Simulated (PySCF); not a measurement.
# Deuteron quadrupole couplings in (Me2In-mu-CCH)2

(Me2In-mu-CCH)2, C8H14In2.
Structure used (PBE0-D3(BJ)/def2-SVP), in Å, numbered top down from 1:
```
atom  x, y, z in Å
In1   -0.939    1.257    0.449
C2    -1.297    1.161    2.570
C3    -1.458    2.473   -1.250
C4    -1.368   -0.931   -0.292
C5    -2.425   -1.537   -0.457
In6    0.927   -1.263   -0.455
C7     1.415   -2.464    1.264
C8     1.335   -1.210   -2.569
C9     1.361    0.930    0.251
C10    2.375    1.602    0.422
H11   -0.863    0.229    2.958
H12   -0.822    2.014    3.075
H13   -2.375    1.171    2.782
H14   -1.086    3.499   -1.118
H15   -0.999    2.037   -2.148
H16   -2.549    2.500   -1.380
H17   -3.351   -2.067   -0.604
H18    1.034   -1.964    2.165
H19    2.504   -2.584    1.354
H20    0.950   -3.457    1.181
H21    2.416   -1.120   -2.748
H22    0.826   -0.340   -3.006
H23    0.965   -2.123   -3.057
H24    3.266    2.189    0.575
```

Level: PBE0/pcSseg-1 (def2-TZVP on In) (PySCF, non-relativistic but for the core potentials past Kr); Q(2H) = 0.00286 b; rigid geometry, the same for H and D, with no vibrational averaging.

**Question.** Tabulate Vzz, the asymmetry η and χzz = 234.96 MHz × Q × Vzz for every hydrogen position.

**Answer.** 
```json
{"atom": "H11", "bonded to": "C2", "bond length (Å)": "1.099", "Vzz (au)": "0.3040", "η": "0.04", "χzz (kHz)": "204"}
{"atom": "H12", "bonded to": "C2", "bond length (Å)": "1.099", "Vzz (au)": "0.3038", "η": "0.04", "χzz (kHz)": "204"}
{"atom": "H13", "bonded to": "C2", "bond length (Å)": "1.099", "Vzz (au)": "0.3042", "η": "0.04", "χzz (kHz)": "204"}
{"atom": "H14", "bonded to": "C3", "bond length (Å)": "1.099", "Vzz (au)": "0.3041", "η": "0.04", "χzz (kHz)": "204"}
{"atom": "H15", "bonded to": "C3", "bond length (Å)": "1.099", "Vzz (au)": "0.3042", "η": "0.04", "χzz (kHz)": "204"}
{"atom": "H16", "bonded to": "C3", "bond length (Å)": "1.099", "Vzz (au)": "0.3039", "η": "0.04", "χzz (kHz)": "204"}
{"atom": "H17", "bonded to": "C5", "bond length (Å)": "1.077", "Vzz (au)": "0.3355", "η": "0.03", "χzz (kHz)": "225"}
{"atom": "H18", "bonded to": "C7", "bond length (Å)": "1.099", "Vzz (au)": "0.3041", "η": "0.04", "χzz (kHz)": "204"}
{"atom": "H19", "bonded to": "C7", "bond length (Å)": "1.099", "Vzz (au)": "0.3040", "η": "0.04", "χzz (kHz)": "204"}
{"atom": "H20", "bonded to": "C7", "bond length (Å)": "1.099", "Vzz (au)": "0.3040", "η": "0.04", "χzz (kHz)": "204"}
{"atom": "H21", "bonded to": "C8", "bond length (Å)": "1.099", "Vzz (au)": "0.3039", "η": "0.04", "χzz (kHz)": "204"}
{"atom": "H22", "bonded to": "C8", "bond length (Å)": "1.099", "Vzz (au)": "0.3040", "η": "0.04", "χzz (kHz)": "204"}
{"atom": "H23", "bonded to": "C8", "bond length (Å)": "1.099", "Vzz (au)": "0.3040", "η": "0.04", "χzz (kHz)": "204"}
{"atom": "H24", "bonded to": "C10", "bond length (Å)": "1.077", "Vzz (au)": "0.3355", "η": "0.03", "χzz (kHz)": "225"}
```

**Question.** A static deuteron (I = 1) shows a doublet split by (3/2)χ, (3/4)χ(1 + η) and (3/4)χ(1 − η) with the field along z, y and x of the gradient. What are these for H16?

**Answer.** With |χ| = 204.2 kHz and η = 0.036: 306, 159 and 148 kHz, to first order and without motion.

Isolated species at its PBE0-D3(BJ)/def2-SVP geometry (one conformer only). Atoms past krypton carry effective core potentials; spin–orbit coupling is left out. With a basis this small, the couplings can be 20 % off.

The PBE0/pcSseg-1 In:def2-TZVP NMR shielding run behind this (24 atoms in its input) needed 44 s of wall time on 2 threads of AMD EPYC 9R45, with a peak memory of 2.4 GiB. The host was shared, so the time is rough.
